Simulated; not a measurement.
Results of a calculation; reference values are marked as such.
Isoelectronic series with 45 electrons, all held in the configuration [Kr] 4d9, which need not be the ground one along the series. Level of theory: scalar-relativistic Kohn-Sham, r2SCAN, spin-unpolarised, spherical densities, finite nucleus; meta-GGA in the generalised Kohn-Sham scheme; Fermi nuclear charge, rms radius of each element as measured or else 0.836 A^(1/3) + 0.57 fm (a radial shooting solver on a logarithmic mesh with Libxc functionals). Total energies (hartree) and orbital eigenvalues (eV) (* marks an orbital that is empty in some or all of the ions):

ion,E (hartree),5s*,4d,4p
Ho22+,-12424.1078,-499.4762,-743.1217,-898.0399
Yb25+,-13787.4156,-615.6041,-912.7655,-1085.803
Ta28+,-15233.6256,-743.5128,-1098.323,-1290.594
Os31+,-16765.0792,-883.4344,-1299.793,-1512.554
Au34+,-18384.4897,-1035.648,-1517.194,-1751.852
Pb37+,-20094.7306,-1200.474,-1750.557,-2008.680
At40+,-21899.2001,-1378.284,-1999.928,-2283.252
Ra43+,-23801.1461,-1569.481,-2265.361,-2575.804
Pa46+,-25805.7004,-1774.598,-2546.914,-2886.586
Pu49+,-27916.0152,-1994.099,-2844.664,-3215.880
Bk52+,-30139.8245,-2228.756,-3158.675,-3563.968
Fm55+,-32480.8867,-2479.151,-3489.040,-3931.176
Lr58+,-34946.9865,-2746.161,-3835.841,-4317.834
Sg61+,-37546.6701,-3030.775,-4199.169,-4724.294
Mt64+,-40288.1252,-3334.017,-4579.123,-5150.939
Cn67+,-43182.4303,-3657.176,-4975.804,-5598.168

Timing: 16 timed runs behind this needed 0.12 to 0.14 s of wall time each (median 0.13 s), on one thread (processor not recorded).
